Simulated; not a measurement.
Reactions of BH₄OSb (`O[BH][SbH2]`).

Computed with an electronic-structure code on PBE0-D4/def2-TZVP structures; ΔE is electronic, products minus reactants. CCSD(T)/CBS adds triple-zeta CCSD(T) − MP2 to the extrapolated MP2 energy (def2 sets, frozen cores). This one scheme is used for every species. DFT in def2-TZVPP. Open shells (•) are unrestricted, without spin–orbit coupling. def2 core potentials past Kr. For Sb outer-core shells are correlated without core-valence functions, which leaves a few kJ/mol of doubt a bond. One conformer a species, not always the lowest.

```csv
reaction,CCSD(T)/CBS(def2) (kJ/mol)
`O[BH][SbH2]` + `C#CO` → `C#C[O][SbH2]` + `BO`,?
`O[BH][SbH2]` + HCl → `Cl[BH][SbH2]` + H₂O,39
`O[BH][SbH2]` + `C=N` → `C=[N][SbH2]` + `BO`,24
`O[BH][SbH2]` → `[BH]O`• + `[SbH2]`•,288
`O[BH][SbH2]` + `C=CS` → `C=CSBO` + `[SbH3]`,?
`O[BH][SbH2]` + `CCN` → `CC[NH][SbH2]` + `BO`,19
`O[BH][SbH2]` + `CCS` → `C[CH](S)[SbH2]` + `BO`,29
```

(1) Fill in the missing values. (Best estimate.)

Largest T1 diagnostic: 0.016, for `[BH]O`•.

## Answers

(1) The calculation gave: `O[BH][SbH2]` + `C#CO` → `C#C[O][SbH2]` + `BO`: -13.7 kJ/mol; `O[BH][SbH2]` + `C=CS` → `C=CSBO` + `[SbH3]`: -65.3 kJ/mol.

Wall times of runs on species here (2 to 12 atoms): PBE0-D4/def2-TZVPP single point (18 runs), 0.2 to 3.4 s each; PBE0-D4/def2-TZVP vibrational analysis (15 runs), 0.8 to 78 s each. They ran on 2 to 4 threads of various AMD EPYC, Arm Neoverse and Intel Xeon processors (where recorded). Some hosts were shared with other jobs. The program was a development build.
